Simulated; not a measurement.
def2 core potentials replace the inner electrons of In, Sb.

## In23Sb23H52 rod of 10 cages (charge 0, multiplicity 1)

All values below come from PBE-D3(BJ)/def2-SVP.

| Item | Result |
|---|---|
| HOMO | -4.60 eV |
| dipole moment | 54.63 D |
| LUMO | -4.04 eV |
| HOMO–LUMO gap | 0.56 eV |
| total energy | -270238.02 eV |

Bonds (Å): In1–Sb2 2.862, In1–Sb3 2.803, In1–Sb4 2.963, In1–H47 1.748, Sb2–In5 2.961, Sb2–In7 2.799, Sb2–H48 1.729, Sb3–In6 2.970, Sb3–In8 2.803, Sb3–In9 2.872, Sb4–In10 2.799, Sb4–In11 2.860, Sb4–H49 1.728, In5–Sb12 2.804, In5–Sb19 2.859, In5–H50 1.749, In6–Sb12 2.880, In6–H51 1.744, In6–H52 1.744, In7–Sb13 2.798, In7–Sb14 2.928, In7–Sb20 2.850, In8–Sb13 2.862, In8–Sb15 2.963, In8–H53 1.748, In9–Sb16 2.983, In9–H54 1.743, In9–H55 1.743, In10–Sb14 2.857, In10–Sb15 2.800, In10–Sb21 2.918, In11–Sb16 2.806, In11–Sb22 2.970, In11–H56 1.747, Sb12–In17 2.804, Sb12–In23 2.953, Sb13–In17 2.960, Sb13–H57 1.729, Sb14–H58 1.721, Sb14–H59 1.721, Sb15–In18 2.860, Sb15–H60 1.729, Sb16–In18 2.806, Sb16–In25 2.863, In17–Sb27 2.859, In17–H61 1.749, In18–Sb28 2.969, In18–H62 1.747, Sb19–In24 2.798, Sb19–In29 2.959, Sb19–H63 1.730, Sb20–In24 2.938, Sb20–H64 1.722, Sb20–H65 1.722, Sb21–In26 2.862, Sb21–H66 1.720, Sb21–H67 1.720, Sb22–In26 2.812, Sb22–In30 2.851, Sb22–H68 1.727, In23–Sb31 2.885, In23–H69 1.745, In23–H70 1.744, In24–Sb27 2.798, In24–Sb35 2.833, In25–Sb32 3.014, In25–H71 1.739, In25–H72 1.739, In26–Sb28 2.811, In26–Sb36 2.894, Sb27–In33 2.958, Sb27–H73 1.730, Sb28–In34 2.851, Sb28–H74 1.727, In29–Sb31 2.809, In29–Sb37 2.852, In29–H75 1.750, In30–Sb32 2.827, In30–Sb38 2.963, In30–H76 1.742, Sb31–In33 2.809, Sb31–In39 2.924, Sb32–In34 2.826, Sb32–H77 1.727, In33–Sb42 2.852, In33–H78 1.750, In34–Sb43 2.963, In34–H79 1.742, Sb35–In40 2.989, Sb35–H80 1.725, Sb35–H81 1.725, Sb36–In41 2.898, Sb36–H82 1.718, Sb36–H83 1.718, Sb37–In40 2.819, Sb37–In44 2.956, Sb37–H84 1.727, Sb38–In41 2.863, Sb38–H85 1.720, Sb38–H86 1.720, In39–Sb45 2.895, In39–H87 1.746, In39–H88 1.746, In40–Sb42 2.819, In40–H89 1.746, In41–Sb43 2.863, In41–H90 1.734, Sb42–In46 2.956, Sb42–H91 1.727, Sb43–H92 1.720, Sb43–H93 1.720, In44–Sb45 2.869, In44–H94 1.745, In44–H95 1.747, Sb45–In46 2.869, Sb45–H96 1.728, In46–H97 1.745, In46–H98 1.747. Angles (°): Sb2–In1–Sb3 108.5, Sb2–In1–Sb4 109.8, Sb2–In1–H47 111.9, Sb3–In1–Sb4 104.5, Sb3–In1–H47 120.5, Sb4–In1–H47 100.6, In1–Sb2–In5 110.1, In1–Sb2–In7 111.0, In1–Sb2–H48 107.3, In5–Sb2–In7 110.3, In5–Sb2–H48 115.8, In7–Sb2–H48 102.1, In1–Sb3–In6 106.0, In1–Sb3–In8 115.2, In1–Sb3–In9 110.0, In6–Sb3–In8 106.1, In6–Sb3–In9 109.2, In8–Sb3–In9 110.0, In1–Sb4–In10 110.8, In1–Sb4–In11 110.8, In1–Sb4–H49 116.0, In10–Sb4–In11 110.0, In10–Sb4–H49 102.1, In11–Sb4–H49 106.7, Sb2–In5–Sb12 103.7, Sb2–In5–Sb19 109.8, Sb2–In5–H50 100.7, Sb12–In5–Sb19 109.1, Sb12–In5–H50 120.1, Sb19–In5–H50 112.3, Sb3–In6–Sb12 108.6, Sb3–In6–H51 100.9, Sb3–In6–H52 101.0, Sb12–In6–H51 108.2, Sb12–In6–H52 108.1, H51–In6–H52 128.3, Sb2–In7–Sb13 109.7, Sb2–In7–Sb14 108.5, Sb2–In7–Sb20 109.0, Sb13–In7–Sb14 108.8, Sb13–In7–Sb20 109.1, Sb14–In7–Sb20 111.7, Sb3–In8–Sb13 108.5, Sb3–In8–Sb15 104.5, Sb3–In8–H53 120.6, Sb13–In8–Sb15 109.9, Sb13–In8–H53 111.9, Sb15–In8–H53 100.6, Sb3–In9–Sb16 108.7, Sb3–In9–H54 108.9, Sb3–In9–H55 108.9, Sb16–In9–H54 99.9, Sb16–In9–H55 99.8, H54–In9–H55 128.4, Sb4–In10–Sb14 108.6, Sb4–In10–Sb15 109.6, Sb4–In10–Sb21 109.9, Sb14–In10–Sb15 108.2, Sb14–In10–Sb21 110.9, Sb15–In10–Sb21 109.6, Sb4–In11–Sb16 107.5, Sb4–In11–Sb22 109.0, Sb4–In11–H56 113.1, Sb16–In11–Sb22 105.6, Sb16–In11–H56 120.5, Sb22–In11–H56 100.2, In5–Sb12–In6 110.8, In5–Sb12–In17 115.3, In5–Sb12–In23 104.9, In6–Sb12–In17 110.5, In6–Sb12–In23 110.1, In17–Sb12–In23 104.7, In7–Sb13–In8 110.8, In7–Sb13–In17 110.2, In7–Sb13–H57 102.1, In8–Sb13–In17 110.3, In8–Sb13–H57 107.3, In17–Sb13–H57 115.8, In7–Sb14–In10 112.0, In7–Sb14–H58 115.6, In7–Sb14–H59 115.4, In10–Sb14–H58 108.2, In10–Sb14–H59 108.4, H58–Sb14–H59 96.0, In8–Sb15–In10 111.0, In8–Sb15–In18 110.6, In8–Sb15–H60 115.9, In10–Sb15–In18 110.1, In10–Sb15–H60 102.0, In18–Sb15–H60 106.8, In9–Sb16–In11 106.8, In9–Sb16–In18 106.8, In9–Sb16–In25 106.4, In11–Sb16–In18 115.3, In11–Sb16–In25 110.5, In18–Sb16–In25 110.5, Sb12–In17–Sb13 103.8, Sb12–In17–Sb27 109.3, Sb12–In17–H61 120.1, Sb13–In17–Sb27 109.7, Sb13–In17–H61 100.7, Sb27–In17–H61 112.2, Sb15–In18–Sb16 107.5, Sb15–In18–Sb28 109.0, Sb15–In18–H62 113.1, Sb16–In18–Sb28 105.6, Sb16–In18–H62 120.5, Sb28–In18–H62 100.2, In5–Sb19–In24 111.6, In5–Sb19–In29 112.9, In5–Sb19–H63 107.1, In24–Sb19–In29 107.3, In24–Sb19–H63 101.8, In29–Sb19–H63 115.7, In7–Sb20–In24 112.1, In7–Sb20–H64 107.6, In7–Sb20–H65 107.5, In24–Sb20–H64 116.2, In24–Sb20–H65 116.3, H64–Sb20–H65 95.8, In10–Sb21–In26 113.3, In10–Sb21–H66 114.2, In10–Sb21–H67 114.4, In26–Sb21–H66 108.8, In26–Sb21–H67 108.6, H66–Sb21–H67 96.1, In11–Sb22–In26 113.8, In11–Sb22–In30 110.5, In11–Sb22–H68 116.1, In26–Sb22–In30 108.2, In26–Sb22–H68 102.1, In30–Sb22–H68 105.4, Sb12–In23–Sb31 108.9, Sb12–In23–H69 102.3, Sb12–In23–H70 102.1, Sb31–In23–H69 107.0, Sb31–In23–H70 107.3, H69–In23–H70 128.0, Sb19–In24–Sb20 107.6, Sb19–In24–Sb27 110.4, Sb19–In24–Sb35 110.7, Sb20–In24–Sb27 107.5, Sb20–In24–Sb35 109.7, Sb27–In24–Sb35 110.8, Sb16–In25–Sb32 101.5, Sb16–In25–H71 110.7, Sb16–In25–H72 110.7, Sb32–In25–H71 99.2, Sb32–In25–H72 99.2, H71–In25–H72 129.8, Sb21–In26–Sb22 105.7, Sb21–In26–Sb28 106.0, Sb21–In26–Sb36 111.1, Sb22–In26–Sb28 108.4, Sb22–In26–Sb36 112.6, Sb28–In26–Sb36 112.6, In17–Sb27–In24 111.5, In17–Sb27–In33 112.9, In17–Sb27–H73 107.0, In24–Sb27–In33 107.3, In24–Sb27–H73 101.9, In33–Sb27–H73 115.7, In18–Sb28–In26 113.7, In18–Sb28–In34 110.7, In18–Sb28–H74 116.1, In26–Sb28–In34 108.2, In26–Sb28–H74 102.1, In34–Sb28–H74 105.3, Sb19–In29–Sb31 101.3, Sb19–In29–Sb37 110.6, Sb19–In29–H75 101.5, Sb31–In29–Sb37 111.3, Sb31–In29–H75 119.5, Sb37–In29–H75 111.4, Sb22–In30–Sb32 102.5, Sb22–In30–Sb38 105.2, Sb22–In30–H76 117.2, Sb32–In30–Sb38 109.0, Sb32–In30–H76 120.4, Sb38–In30–H76 101.6, In23–Sb31–In29 113.0, In23–Sb31–In33 113.4, In23–Sb31–In39 107.7, In29–Sb31–In33 113.6, In29–Sb31–In39 103.9, In33–Sb31–In39 104.1, In25–Sb32–In30 113.1, In25–Sb32–In34 112.9, In25–Sb32–H77 112.9, In30–Sb32–In34 114.7, In30–Sb32–H77 101.0, In34–Sb32–H77 101.0, Sb27–In33–Sb31 101.2, Sb27–In33–Sb42 110.7, Sb27–In33–H78 101.6, Sb31–In33–Sb42 111.2, Sb31–In33–H78 119.6, Sb42–In33–H78 111.4, Sb28–In34–Sb32 102.5, Sb28–In34–Sb43 105.2, Sb28–In34–H79 117.2, Sb32–In34–Sb43 109.0, Sb32–In34–H79 120.4, Sb43–In34–H79 101.6, In24–Sb35–In40 116.2, In24–Sb35–H80 103.7, In24–Sb35–H81 103.7, In40–Sb35–H80 117.7, In40–Sb35–H81 117.7, H80–Sb35–H81 94.7, In26–Sb36–In41 119.9, In26–Sb36–H82 109.4, In26–Sb36–H83 109.5, In41–Sb36–H82 109.6, In41–Sb36–H83 109.8, H82–Sb36–H83 95.9, In29–Sb37–In40 117.6, In29–Sb37–In44 111.6, In29–Sb37–H84 105.5, In40–Sb37–In44 106.8, In40–Sb37–H84 102.9, In44–Sb37–H84 112.2, In30–Sb38–In41 128.0, In30–Sb38–H85 111.5, In30–Sb38–H86 109.8, In41–Sb38–H85 104.7, In41–Sb38–H86 102.5, H85–Sb38–H86 95.0, Sb31–In39–Sb45 101.5, Sb31–In39–H87 105.0, Sb31–In39–H88 105.0, Sb45–In39–H87 107.9, Sb45–In39–H88 107.9, H87–In39–H88 126.7, Sb35–In40–Sb37 102.2, Sb35–In40–Sb42 102.1, Sb35–In40–H89 101.3, Sb37–In40–Sb42 104.6, Sb37–In40–H89 121.4, Sb42–In40–H89 121.4, Sb36–In41–Sb38 95.5, Sb36–In41–Sb43 95.4, Sb36–In41–H90 117.0, Sb38–In41–Sb43 96.2, Sb38–In41–H90 123.1, Sb43–In41–H90 123.1, In33–Sb42–In40 117.7, In33–Sb42–In46 111.5, In33–Sb42–H91 105.4, In40–Sb42–In46 106.8, In40–Sb42–H91 103.0, In46–Sb42–H91 112.2, In34–Sb43–In41 128.0, In34–Sb43–H92 111.5, In34–Sb43–H93 109.8, In41–Sb43–H92 104.8, In41–Sb43–H93 102.5, H92–Sb43–H93 95.0, Sb37–In44–Sb45 92.7, Sb37–In44–H94 103.9, Sb37–In44–H95 103.6, Sb45–In44–H94 111.9, Sb45–In44–H95 111.8, H94–In44–H95 126.3, In39–Sb45–In44 119.2, In39–Sb45–In46 119.2, In39–Sb45–H96 100.6, In44–Sb45–In46 113.9, In44–Sb45–H96 98.6, In46–Sb45–H96 98.6, Sb42–In46–Sb45 92.8, Sb42–In46–H97 103.9, Sb42–In46–H98 103.6, Sb45–In46–H97 111.9, Sb45–In46–H98 111.8, H97–In46–H98 126.3.
